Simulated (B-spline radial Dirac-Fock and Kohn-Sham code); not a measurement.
## Core and valence levels of No⁶⁶⁺

System: nobelium as No⁶⁶⁺ in the configuration [Ar] 3d10 4s2 4p6; nuclear rms radius 5.8989 fm (A = 259).

Model: multi-electron Dirac-Fock with separately optimised hole states, Breit and Lamb-shift corrections added in first order. Program: a radial B-spline solver. No correlation. Energies are counted from the vacuum level.

All terms are in eV, carry their sign (relaxation lowers the binding energy) and add up to the binding energy; ⟨r⟩ is the mean radius of the orbital in the initial state.

| subshell | −ε (Koopmans) | relaxation | Breit | QED | binding energy | ⟨r⟩ (bohr) |
| --- | --- | --- | --- | --- | --- | --- |
| 1s | 154561.8 | -71.41 | -698.12 | -372.21 | 153420.1 | 0.012 |
| 2s | 33613.1 | -27.12 | -93.72 | -66.33 | 33425.9 | 0.048 |
| 2p1/2 | 32656.8 | -33.27 | -152.82 | -9.08 | 32461.6 | 0.038 |
| 2p3/2 | 26151.4 | -25.51 | -74.75 | -9.53 | 26041.6 | 0.050 |
| 3s | 11739.7 | -6.16 | -21.36 | -15.98 | 11696.2 | 0.123 |
| 3p1/2 | 11314.3 | -7.29 | -34.27 | -2.73 | 11270.0 | 0.115 |
| 3p3/2 | 9706.7 | -5.29 | -16.31 | -2.87 | 9682.2 | 0.134 |
| 3d3/2 | 9072.0 | -7.32 | -14.97 | 0.92 | 9050.6 | 0.115 |
| 3d5/2 | 8766.6 | -6.54 | -10.26 | 0.22 | 8750.0 | 0.121 |
| 4s | 5612.4 | -0.80 | -7.24 | -5.35 | 5599.0 | 0.248 |
| 4p1/2 | 5406.0 | -0.98 | -11.25 | -0.88 | 5392.9 | 0.243 |
| 4p3/2 | 4858.5 | -0.70 | -5.32 | -1.00 | 4851.5 | 0.271 |

For the deepest level, K (1s), the Breit terms make up -0.455 % of the binding energy, QED -0.243 % and orbital relaxation -0.047 %.

Spin-orbit splittings: 2p 6420.0 eV, 3p 1587.8 eV, 3d 300.6 eV, 4p 541.4 eV.

Going to the tabulated ground configuration of the next ion removes an electron from N3 (4p3/2), computed at 4851.5 eV. NIST lists 4850 ± 40 eV as the ionisation energy of this species (theoretical), -1.50 eV from the computed value, within the stated uncertainty.
